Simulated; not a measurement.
Question: The lawrencium ion Lr86+, 17 electrons, occupied as [Ne] 3s2 3p5 (the NIST ground configuration). Calculated with a radial shooting solver on a logarithmic mesh with Libxc functionals: non-relativistic Kohn-Sham, LDA (Slater exchange, Perdew-Wang correlation), spin-unpolarised, spherical densities, point nucleus; relativity is left out, which matters for an element this heavy. Some entries of the table are withheld. Estimate them.

| orbital | occ. | eigenvalue (Ry) | <r> (bohr) |
|---|---|---|---|
| 1s | 2 | -9924.236 | (1) |
| 2s | 2 | (2) | (3) |
| 2p | 6 | -2186.469 | (4) |
| 3s | 2 | -926.0967 | 0.1412 |
| 3p | 5 | (5) | (6) |

Answer: 
(1) 1s <r> (bohr): 0.01467
(2) 2s eigenvalue (Ry): -2227.120
(3) 2s <r> (bohr): 0.06054
(4) 2p <r> (bohr): 0.05096
(5) 3p eigenvalue (Ry): -910.0227
(6) 3p <r> (bohr): 0.1325

The calculation behind this took 0.04 s of wall time on one thread (processor not recorded).
